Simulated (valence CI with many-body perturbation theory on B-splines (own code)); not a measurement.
## E1 line list for Bk³¹⁺

Method: valence CI with perturbative core correlation (CI+MBPT): six valence electrons over a frozen Dirac-Fock core [Kr] 4d10 4f14, radial functions for each j: 9 s, 9 p, 8 d, 6 f, 3 g, 1 h, with the one-electron correlation potential Σ1, the two-electron term Σ2, the three-electron term Σ3, Breit, model QED; selected CI, second order for the rest, scaled by the run's own slope (own B-spline code, finite nucleus).

No measured spectrum was set against this ion. As an estimate, large intervals hold to a few tenths of a per cent, small ones and those within an open d or f shell to about a per cent. Among the levels kept, up to 320 cm⁻¹ of a level comes from second order outside the variational space, and about a tenth of that is noise between levels of different J, which matters for small intervals. The list stops below the first excitations out of the core.

Lines 1 to 29 of 29 in falling wavelength, among levels below 1645600 cm⁻¹, chosen from the strongest by gf and those to the six lowest levels. Wavelengths and rates use the calculated energies. Electric multipoles are in the length gauge, E1 and E2 with the static RPA response of the core. Weak lines are less certain than strong ones. Lines between different terms over intervals too small for the method are left out, as are lines whose strength nearly cancels. The highest levels of a list are the least certain.

Levels are named by their leading jj configuration (3d3/2^4 stands for four electrons in 3d with j = 3/2), which in mixed levels can hold well under half, so a name can repeat and another be missing.

| λ vac (nm) | Upper | Lower | A (s⁻¹) | S (a.u.) with core polarisation | S without |
| --- | --- | --- | --- | --- | --- |
| 91.65 | (5s^2 5p3/2^4) J=0 | (5s 5p1/2^2 5p3/2^3) J=1 | 1.60e+06 | 6.09e-04 | 7.20e-04 |
| 64.74 | (5s^2 5p1/2^2 5p3/2 5d3/2) J=2 | (5s^2 5p1/2 5p3/2^3) J=2 | 3.64e+05 | 2.44e-04 | 2.98e-04 |
| 58.09 | (5s^2 5p1/2^2 5p3/2 5d3/2) J=1 | (5s^2 5p1/2 5p3/2^3) J=2 | 3.94e+06 | 1.14e-03 | 1.37e-03 |
| 57.05 | (5s^2 5p1/2^2 5p3/2 5d3/2) J=3 | (5s^2 5p1/2 5p3/2^3) J=2 | 1.86e+05 | 1.19e-04 | 1.34e-04 |
| 56.16 | (5s^2 5p1/2^2 5p3/2 5d3/2) J=2 | (5s^2 5p1/2 5p3/2^3) J=1 | 2.76e+05 | 1.21e-04 | 1.43e-04 |
| 51.94 | (5s^2 5p1/2^2 5p3/2 5d3/2) J=0 | (5s^2 5p1/2 5p3/2^3) J=1 | 1.49e+06 | 1.03e-04 | 1.18e-04 |
| 51.08 | (5s^2 5p1/2^2 5p3/2 5d3/2) J=1 | (5s^2 5p1/2 5p3/2^3) J=1 | 2.91e+05 | 5.74e-05 | 7.42e-05 |
| 31.35 | (5s^2 5p1/2^2 5p3/2 5d5/2) J=2 | (5s^2 5p1/2 5p3/2^3) J=2 | 2.59e+07 | 1.97e-03 | 2.38e-03 |
| 29.19 | (5s^2 5p1/2^2 5p3/2 5d5/2) J=2 | (5s^2 5p1/2 5p3/2^3) J=1 | 2.49e+07 | 1.53e-03 | 1.84e-03 |
| 26.49 | (5s^2 5p1/2^2 5p3/2 5d5/2) J=3 | (5s^2 5p1/2 5p3/2^3) J=2 | 1.13e+05 | 7.29e-06 | 9.09e-06 |
| 25.24 | (5s^2 5p1/2^2 5p3/2 5d5/2) J=1 | (5s^2 5p1/2 5p3/2^3) J=2 | 3.53e+07 | 8.41e-04 | 1.01e-03 |
| 25.03 | (5s^2 5p3/2^4) J=0 | (5s^2 5p1/2^2 5p3/2 5d5/2) J=1 | 1.29e+06 | 1.00e-05 | 1.15e-05 |
| 23.82 | (5s^2 5p1/2^2 5p3/2 5d5/2) J=1 | (5s^2 5p1/2 5p3/2^3) J=1 | 1.63e+06 | 3.27e-05 | 4.03e-05 |
| 16.08 | (5s 5p1/2^2 5p3/2^3) J=2 | (5s^2 5p1/2 5p3/2^3) J=2 | 9.43e+09 | 9.68e-02 | 1.15e-01 |
| 16.04 | (5s^2 5p3/2^4) J=0 | (5s^2 5p1/2^2 5p3/2 5d3/2) J=1 | 3.35e+06 | 6.82e-06 | 7.98e-06 |
| 15.49 | (5s 5p1/2^2 5p3/2^3) J=2 | (5s^2 5p1/2 5p3/2^3) J=1 | 1.18e+10 | 1.08e-01 | 1.29e-01 |
| 14.56 | (5s 5p1/2^2 5p3/2^3) J=1 | (5s^2 5p1/2 5p3/2^3) J=2 | 2.96e+10 | 1.36e-01 | 1.60e-01 |
| 14.08 | (5s 5p1/2^2 5p3/2^3) J=1 | (5s^2 5p1/2 5p3/2^3) J=1 | 6.32e+09 | 2.61e-02 | 3.10e-02 |
| 10.83 | (5s^2 5p1/2^2 5p3/2 5d3/2) J=1 | (5s^2 5p1/2^2 5p3/2^2) J=0 | 8.01e+09 | 1.51e-02 | 1.71e-02 |
| 10.48 | (5s^2 5p1/2^2 5p3/2 5d3/2) J=2 | (5s^2 5p1/2^2 5p3/2^2) J=2 | 1.44e+10 | 4.10e-02 | 4.65e-02 |
| 10.29 | (5s^2 5p1/2^2 5p3/2 5d3/2) J=1 | (5s^2 5p1/2^2 5p3/2^2) J=2 | 2.70e+10 | 4.36e-02 | 4.93e-02 |
| 10.26 | (5s^2 5p1/2^2 5p3/2 5d3/2) J=3 | (5s^2 5p1/2^2 5p3/2^2) J=2 | 8.93e+08 | 3.33e-03 | 3.84e-03 |
| 8.939 | (5s^2 5p1/2^2 5p3/2 5d5/2) J=2 | (5s^2 5p1/2^2 5p3/2^2) J=2 | 1.56e+11 | 2.75e-01 | 3.10e-01 |
| 8.714 | (5s^2 5p1/2^2 5p3/2 5d5/2) J=1 | (5s^2 5p1/2^2 5p3/2^2) J=0 | 3.01e+11 | 2.95e-01 | 3.34e-01 |
| 8.494 | (5s^2 5p1/2^2 5p3/2 5d5/2) J=3 | (5s^2 5p1/2^2 5p3/2^2) J=2 | 5.98e+11 | 1.27e+00 | 1.43e+00 |
| 8.361 | (5s^2 5p1/2^2 5p3/2 5d5/2) J=1 | (5s^2 5p1/2^2 5p3/2^2) J=2 | 5.30e+10 | 4.59e-02 | 5.26e-02 |
| 7.034 | (5s 5p1/2^2 5p3/2^3) J=2 | (5s^2 5p1/2^2 5p3/2^2) J=2 | 4.65e+11 | 3.99e-01 | 4.62e-01 |
| 6.954 | (5s 5p1/2^2 5p3/2^3) J=1 | (5s^2 5p1/2^2 5p3/2^2) J=0 | 3.01e+11 | 1.50e-01 | 1.73e-01 |
| 6.728 | (5s 5p1/2^2 5p3/2^3) J=1 | (5s^2 5p1/2^2 5p3/2^2) J=2 | 5.41e+11 | 2.44e-01 | 2.83e-01 |

Timing: the run behind this took 8.7 min on one thread of Intel Xeon at 2.3 GHz. The host was shared with other jobs.
